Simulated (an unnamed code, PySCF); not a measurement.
This PySCF input computes a CCSD(T)/cc-pVDZ energy:

```python
from pyscf import gto, scf, mp, cc as ccmod

mol = gto.M(
    atom='''
    N     0.17179256    0.21719815    0.17938509
    H    -0.29166902   -0.45401269    0.77957238
    H    -0.53335689    0.68929411   -0.37327670
    H     0.78301799   -0.28839223   -0.45016018
    H    -1.16053999   -1.46727622   -1.21183115
    ''',
    basis='cc-pvdz',
    charge=0,
    spin=1,
    verbose=4,
)

mf = scf.UHF(mol)
mf.conv_tol = 1e-10
mf.max_cycle = 100
mf.kernel()
mo, _, stable, _ = mf.stability(return_status=True)
if not stable:
    mf.kernel(mf.make_rdm1(mo, mf.mo_occ))
mp2 = mp.MP2(mf, frozen=1).run()
cc = ccmod.CCSD(mf, frozen=1)
cc.max_cycle = 100
cc.kernel()
et = cc.ccsd_t()
print(f'E(CCSD(T)) = {cc.e_tot + et:.9f}')
```

Task: Write an input for the same energy in the unnamed code and say what it gives.

Result: 
Unnamed-code input:
```yaml
crystal:
  periodic: [false, false, false]
  atoms:
    - {symbol: N, position_ang: [0.17179256, 0.21719815, 0.17938509]}
    - {symbol: H, position_ang: [-0.29166902, -0.45401269, 0.77957238]}
    - {symbol: H, position_ang: [-0.53335689, 0.68929411, -0.37327670]}
    - {symbol: H, position_ang: [0.78301799, -0.28839223, -0.45016018]}
    - {symbol: H, position_ang: [-1.16053999, -1.46727622, -1.21183115]}
basis:
  gaussian:
    orbitals: cc-pVDZ
magnetization: {spin_polarized: true, initial_magnetization: 1}
correlation: {method: ccsd_t, electrons: outside_noble_gas}
```
It gives -56.90006 Eh, and PySCF -56.90006 Eh, a difference of 0.00 mEh.
